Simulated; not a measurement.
Species: Am XXXII. Configuration: [Kr] 4d10 4f14 5s2 5p2.

All-electron calculation, scalar-relativistic Kohn-Sham, PBE, spin-polarised, spherical densities, finite nucleus; open shells are filled with parallel spins first (spin-orbit coupling, left out, can overturn this in heavy ions); Fermi nuclear charge, rms radius 5.9048 fm. Program: a radial shooting solver on a logarithmic mesh with Libxc functionals.

Energy parts (eV):
| part | energy |
|---|---|
| total | -814679.35 |
| kinetic | 972068.73 |
| electron-nucleus | -2014850.36 |
| Hartree | 240738.90 |
| exchange-correlation | -12636.62 |

Orbitals (lengths in bohr, moments of r in powers of bohr; r(max) is where P^2 peaks):
orbital,occ.,eigenvalue (eV),<r^4>,r(max),<1/r>
1s up,1,-126326.2,1.650e-07,0.007663,130.0
1s down,1,-126325.5,1.650e-07,0.007663,130.0
2s up,1,-24656.62,0.00002220,0.04595,30.67
2s down,1,-24656.22,0.00002220,0.04595,30.67
2p up,3,-20426.81,0.00002085,0.03961,25.18
2p down,3,-20426.21,0.00002085,0.03961,25.18
3s up,1,-6950.346,0.0007774,0.1302,11.29
3s down,1,-6949.878,0.0007774,0.1302,11.29
3p up,3,-5783.437,0.0009473,0.1337,9.756
3p down,3,-5782.923,0.0009473,0.1337,9.756
3d up,5,-4820.544,0.0007318,0.1094,9.019
3d down,5,-4820.044,0.0007317,0.1094,9.019
4s up,1,-2436.801,0.01500,0.2884,4.975
4s down,1,-2435.940,0.01498,0.2885,4.975
4p up,3,-2051.941,0.02075,0.3092,4.357
4p down,3,-2050.982,0.02069,0.3092,4.358
4d up,5,-1682.852,0.02486,0.3109,3.955
4d down,5,-1681.749,0.02474,0.3109,3.958
4f up,7,-1300.885,0.02446,0.2663,3.641
4f down,7,-1299.743,0.02424,0.2662,3.645
5s up,1,-1146.933,0.1914,0.5734,2.462
5s down,1,-1141.597,0.1910,0.5723,2.468
5p up,2,-1006.565,0.2681,0.6244,2.204
5p down,0,-1000.956,0.2686,0.6237,2.205
5d up,0,-860.3776,0.3651,0.6691,1.999
5d down,0,-854.9172,0.3669,0.6689,1.996
6s up,0,-674.8030,1.390,0.9953,1.481
6s down,0,-671.3758,1.394,0.9948,1.480

The highest occupied level is 5p up at -1006.6 eV. The density falls to 0.001 e/bohr^3 at r = 1.36 bohr.

The run behind this took 0.28 s of wall time on one thread (processor not recorded).
